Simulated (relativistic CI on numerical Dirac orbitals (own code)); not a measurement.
Sensitivity of the levels of Mc²⁹⁺ to α and to the nuclear radius

Calculated at this level of theory: Dirac-Coulomb-Breit CI, orbitals from a KLI potential per configuration, derivatives by finite differences, unscaled Slater integrals, QED left out (own radial code, finite nucleus).

Configuration list (outside the closed core [Xe] 4f14 5d10 6s2): 5f⁶, 5f⁵7s, 5f⁴7s². The list is cut by size and lacks configurations that can hold low levels.

With x = (α/α₀)² − 1 an excitation energy changes as ω = ω₀ + qx; K = 2q/ω₀ is the relative enhancement. Terms are leading LS components, so labels can repeat. The field-shift factor is F = δν/δ⟨r²⟩ for the transition from the lowest level.

Lowest level 5f⁶ ³P0.

```csv
Level,ω₀ (cm⁻¹),q (cm⁻¹),F (GHz/fm²)
5f⁶ ⁵D1,57048.5,63040,68.4
5f⁶ ⁷F2,86124.1,76340,86.2
5f⁶ ³H6,92739.2,60400,73.2
5f⁶ ⁷F3,99461.6,74550,87.1
5f⁶ ⁷F4,108831.5,75180,89.6
5f⁶ ⁵G5,111478.9,72580,87.7
5f⁶ ⁷F0,127028.3,123500,137
5f⁶ ⁷F2,137046.0,108400,125
5f⁶ ⁵G6,146268.2,124500,142
5f⁶ ⁷F3,147898.2,120400,138
5f⁶ ⁷F1,153787.8,130600,149
5f⁶ ⁷F4,156987.9,123600,143
5f⁶ ⁷F5,160313.5,124500,144
5f⁶ ⁵L7,160322.3,120800,141
5f⁶ ⁵D2,168493.2,126800,148
5f⁶ ³H5,169258.8,119000,141
5f⁶ ³M10,172271.6,119500,143
5f⁶ ³K8,174433.2,122400,146
5f⁶ ³F3,175000.8,124900,147
5f⁶ ⁵H4,176398.4,125300,148
5f⁶ ⁵G2,177929.0,123500,147
5f⁶ ³H6,182113.5,129200,153
5f⁶ ³M9,183495.4,124000,149
```

At this charge energies of transitions that change n are usually good to better than 1 %, and those within a shell (Δn = 0) to a few per cent. Terms inside the open d or f shell come out 10 to 20 % too wide with unscaled integrals.

Question: Which transition from the lowest level has the largest |K|?

Answer: 5f⁶ ⁵D1 at 57048.5 cm⁻¹, K = 2.21.
